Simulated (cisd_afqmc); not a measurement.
Input (AFQMC/CISD/cc-pV(D+d)Z; cisd_afqmc is a phaseless AFQMC code with CISD trial states that reads the integrals written by the unnamed code): A basis named .json is the Basis Set Exchange file of that set.

Unnamed-code input:
```python
import cisd_afqmc

open("ham.yaml", "w").write("""\
crystal:
  periodic: [false, false, false]
  atoms:
    - {symbol: S, position_ang: [0.41832308, 0.31216923, 0.69001538]}
    - {symbol: H, position_ang: [-0.26567692, -0.64593077, -0.14868462]}
    - {symbol: H, position_ang: [-0.49647692, 1.27466923, 0.46751538]}
    - {symbol: O, position_ang: [-0.74137692, -0.70293077, -1.41988462]}
basis:
  gaussian:
    orbitals: cc-pV_D+d_Z.json
magnetization: {spin_polarized: true, initial_magnetization: 2}
correlation: {method: ccsd, electrons: outside_noble_gas, hamiltonian_folder: ham}
""")
rep = cisd_afqmc.dft("ham.yaml")
e_ccsd = rep["correlation"]["coupled_cluster"]["energy"]["hartree"]
out = cisd_afqmc.run("ham", e_ccsd, trial="CISD", walkers=2000, populations=1, threads=12, dt=0.005, steps=40, early=24, settle=10, least=100,
    cut=5e-5, rank_cut=2e-4, target=0.0004, seconds=1000, seed=4, memory=62639, gpu=True)
```

Output:

```
orbitals 41, occupied [8, 6], factors 230 of 449, rank of the doubles 206 of 474
E(HF) = -473.450114
E(CCSD) on the cut factors = -473.756336, shift to the whole factors -0.000008
Energy of the trial state on the determinant = -473.756311
  tau behind 7.2 of longer steps, mean of the populations' last blocks
   2.0  -473.76425
   4.0  -473.76402
   6.0  -473.76504
   8.0  -473.76410
  10.0  -473.76526
  12.0  -473.76445
  14.0  -473.76390
  16.0  -473.76436
  18.0  -473.76469
  20.0  -473.76454
  22.0  -473.76446
blocks 100 (0 outliers left out), error by blocks joined: 1: 0.00012, 2: 0.00014, 4: 0.00016, 8: 0.00015
E(AFQMC/CISD) = -473.76448 +/- 0.00016
```

The determinant is spin-contaminated: <S^2> is 2.04, 0.04 over the pure value.
